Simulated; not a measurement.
Sn4+, configuration [Kr] 4d9 5s1 (not the ground configuration). Calculated with a radial shooting solver on a logarithmic mesh with Libxc functionals: scalar-relativistic Kohn-Sham, TASK exchange with Perdew-Wang LDA correlation, spin-polarised, spherical densities, finite nucleus; open shells are filled with parallel spins first (spin-orbit coupling, left out, can overturn this in heavy ions); meta-GGA in the generalised Kohn-Sham scheme; Fermi nuclear charge, rms radius 4.6519 fm.

Local quantities along the radius. ELF = 1/(1 + alpha^2) is the electron localisation function; alpha = (tau - tau_W)/tau_unif compares the Pauli kinetic energy density with that of the uniform gas (summed over spins). tau is taken from the large components.

r (bohr)	ELF	alpha
0.002333	0.999	0.02481
0.003087	0.999	0.02704
0.004084	0.999	0.03077
0.005404	0.999	0.03693
0.00715	0.998	0.04737
0.009461	0.996	0.06609
0.01252	0.990	0.1024
0.01656	0.969	0.1801
0.02209	0.880	0.3685
0.02923	0.618	0.7857
0.03867	0.347	1.372
0.05117	0.364	1.323
0.0677	0.615	0.7919
0.08958	0.756	0.5684
0.1185	0.628	0.7694
0.1568	0.332	1.418
0.2075	0.455	1.095
0.2745	0.740	0.5930
0.3633	0.700	0.6548
0.4806	0.233	1.815
0.636	0.404	1.215
0.8415	0.763	0.5572
1.113	0.673	0.6968
1.473	0.380	1.277
1.949	0.239	1.785
2.579	0.322	1.453
3.412	0.306	1.506
4.515	0.097	3.051

On this mesh the ELF has minima near r = 0.044, 0.18, 0.56, 1.9 bohr, which separate the shells, and maxima near 0.090 (0.76), 0.31 (0.77), 0.84 (0.76), 3.0 (0.35).

Time and hardware: the run behind this took 0.22 s of wall time on one thread of AMD EPYC 7R43. The host was shared with other jobs, which can slow a run.
